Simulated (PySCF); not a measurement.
## Working out the ionisation energy of Po

Po [Xe] 4f14 5d10 6s2 6p4 (3P) → Po⁺ [Xe] 4f14 5d10 6s2 6p3 (4S). Computed with PySCF 2.14 in x2c-TZVPPall with one added diffuse shell each of s, p, d, f type (12s8p7d4f, 99 functions), with scalar relativity by spin-free X2C-1e. Frozen: [Kr] 4d10 4f14. Energies in hartree (1 hartree = 27.21139 eV):

```tsv
part	Po (lower)	Po⁺ (upper)
UHF	-22191.530171	-22191.262024
MP2 opposite-spin	-0.355413	-0.334727
MP2 same-spin	-0.206637	-0.200299
```

Question: What does Hartree-Fock give?

Answer: (-22191.262024) − (-22191.530171) = 0.268147 hartree = 7.297 eV.

Question: What do MP2 and SCS-MP2 (6/5 opposite-spin, 1/3 same-spin) give?

Answer: The opposite-spin parts differ by 0.563 eV and the same-spin parts by 0.172 eV. MP2: 7.297 + (0.563) + (0.172) = 8.032 eV. SCS-MP2: 7.297 + 1.2 × (0.563) + (0.172)/3 = 8.030 eV.

Reference: 8.418 eV (measured; NIST Atomic Spectra Database, ionization energies), between the lowest levels; spin-orbit coupling is absent from the calculation.

What remains against the reference includes basis incompleteness, the frozen core and correlation beyond second order.
